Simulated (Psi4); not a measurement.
C₆H₁₃N₂, charge -1, singlet, at a GFN2-xTB geometry (a state made from the parent by changing its charge) (a gas-phase anion, which may not be bound at this level), with bond 10-1 at 1.3 times its length. Base run: M06-2X/STO-3G run with Psi4.

Here is a job for Psi4.
```
memory 2 GB

molecule {
-1 1
  C     2.74901732    0.20059176    0.47162256
  C     1.37774268    0.30187835   -0.19698174
  N     1.43394256    0.84588122   -1.38567019
  N     0.42742750   -0.18797426    0.57377218
  C    -0.95517514   -0.23427438    0.19940476
  C    -1.23936253   -1.11618671   -1.04288859
  C    -1.68995621   -0.88282262    1.39404339
  C    -1.59192643    1.16107376   -0.02318718
  H     3.24721346    1.16939265    0.45257520
  H     3.56177923   -0.72447388   -0.23118552
  H     2.62929872   -0.13432790    1.49938523
  H     0.51490875    0.90487194   -1.83189238
  H    -0.74286950   -0.70879924   -1.91961954
  H    -0.84751480   -2.11733855   -0.87003258
  H    -2.31175744   -1.18233958   -1.24188820
  H    -1.52967732   -0.28320210    2.28691874
  H    -2.76178115   -0.96483134    1.20403838
  H    -1.28175581   -1.87421361    1.57561228
  H    -1.11246292    1.66920956   -0.85564952
  H    -2.66195125    1.07727425   -0.22825414
  H    -1.44749812    1.76839117    0.86901238
}

set basis sto-3g

energy('m06-2x')
print_variables()
```

Each row names what was changed in the base input (with any setting that the change needs).

| change | ΔE vs base (µEh) | SCF cycles | grid points | basis functions |
|---|---|---|---|---|
| base | 0.0 | 8 | 438298 | 53 |
| level_shift = 0.3 | 0.0 | 8 | 438298 | 53 |
| scf_type = disk_df | 0.0 | 8 | 438298 | 53 |
| guess = sap | 0.0 | 10 | 438298 | 53 |
| d_convergence = 1e-8 | 0.0 | 12 | 438298 | 53 |
| scf_initial_accelerator = none | 0.0 | 8 | 438298 | 53 |
| puream = false | 93.2 | 8 | 438298 | 53 |
| level_shift = 1.0 | 0.0 | 8 | 438298 | 53 |
| d_convergence = 1e-4 | 0.0 | 7 | 438298 | 53 |
| scf_type = out_of_core | 1720 | 8 | 438298 | 53 |
| scf_type = dfdirj+cosx | … | 9 | 438298 | 53 |
| dft_spherical_points = 110 | 840 | 8 | 160021 | 53 |
| scf_type = direct | 1720 | 11 | 438298 | 53 |

Problem. Some entries are withheld; supply them.

Solution. 
- scf_type = dfdirj+cosx, ΔE vs base (µEh): -1084

A gas-phase anion may not be bound at this level; its values then depend on the basis.
